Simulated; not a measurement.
H2NS, SMILES `[NH+]S` (charge 1, multiplicity 1).

Cartesian coordinates (Å):
SMILES: [NH+]S
```xyz
4

N     -0.8118     0.4215     0.0039
S      0.6742     0.6804     0.0161
H     -1.1553    -0.5484    -0.0160
H      1.2929    -0.5534    -0.0039
```
Charge +1, spin multiplicity 1.

Task: Give the natural occupations of the active orbitals, the CASSCF energy and the corrected energy for SC-NEVPT2@CASSCF(2e,2o)/cc-pVTZ // PBE0-D3(BJ)/def2-TZVP.

Result: 
The natural occupations is 1.87, 0.13. The CASSCF energy is -452.8467 Ha and the corrected energy is -453.1806 Ha.
